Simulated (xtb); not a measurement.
Input for xtb:
```
$ xtb mol.xyz --gfn 1 --alpb thf --json

# file mol.xyz
21

C     -2.71831396    -0.22341919    -0.41558601
C     -1.65727531     0.77938284     0.03311490
C     -2.16185009     1.62501281     1.20512500
C     -0.42085978     0.03334312     0.49577027
O     -0.41322364    -0.88154569     1.27443671
O      0.68590390     0.54839227    -0.06062607
C      1.93508799    -0.04462104     0.29941002
C      2.28929364    -1.16827425    -0.67723367
O      2.54735378    -0.68445114    -1.96915138
H     -2.37867025    -0.78314069    -1.28424188
H     -3.63836792     0.29463573    -0.67401725
H     -2.92183834    -0.92546762     0.38921681
H     -1.37377977     1.43356824    -0.79594479
H     -2.38650144     0.98329029     2.05377804
H     -3.06554193     2.15696284     0.91793921
H     -1.41098636     2.35210438     1.50623167
H      1.86834834    -0.43967602     1.31705996
H      2.67365784     0.75722315     0.24254930
H      1.46945990    -1.90104635    -0.68826013
H      3.20312482    -1.66536177    -0.34679085
H      1.80432803    -0.13080157    -2.23839709
```

**Question.** What total energy does GFN1-xTB with ALPB(thf) (xtb 6.7.1) give?

**Answer.** -33.3049 Eh

**Question.** What is the computed partial charges in atom order (GFN1-xTB with ALPB(thf))?

**Answer.** C1 -0.09, C2 -0.03, C3 -0.09, C4 0.58, O5 -0.56, O6 -0.43, C7 0.17, C8 0.19, O9 -0.59, H10 0.04, H11 0.04, H12 0.05, H13 0.05, H14 0.05, H15 0.05, H16 0.04, H17 0.05, H18 0.05, H19 0.03, H20 0.04, H21 0.37
